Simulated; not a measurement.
Excited configurations of Cf2+: one electron is placed in a higher orbital outside [Rn] 5f9. The ground configuration is [Rn] 5f10. Calculated with a radial shooting solver on a logarithmic mesh with Libxc functionals: scalar-relativistic Kohn-Sham, r2SCAN, spin-unpolarised, spherical densities, finite nucleus; meta-GGA in the generalised Kohn-Sham scheme; Fermi nuclear charge, rms radius 5.84 fm (estimated from 0.836 A^(1/3) + 0.57 fm). Excitation = E - E(ground); binding = E(ion) - E, where the ion is the core of charge +3; n* = 3/sqrt(2 binding) in atomic units, and the quantum defect is n - n*.

outer orbital,excitation (eV),binding (eV),n*,<r> (bohr)
6d,6.940,18.411,2.579,2.538
6f,17.854,7.497,4.041,6.036
7s,5.548,19.803,2.487,3.228
7p,11.252,14.099,2.947,4.183
7d,16.408,8.944,3.700,6.026
7f,20.432,4.919,4.989,10.47

The Delta-SCF ionisation energy is 25.351 eV (NIST Atomic Spectra Database: 22.4 eV, semi-empirical). Self-interaction in the functional shifts the binding energies and quantum defects, so they are the method's values and not measured ones. Spin polarisation and multiplet splitting are left out, so open shells lie too high by an amount that depends on their filling. Spin-orbit splitting is averaged out at the scalar-relativistic level.

Beside tabulated values, note that spin-unpolarised runs miss the spin-polarisation part of the exchange energy of open shells, and scalar-relativistic runs lack spin-orbit coupling.

Cost: 8 timed runs behind this took 0.17 to 0.19 s of wall time each (median 0.18 s), on one thread (processor not recorded).
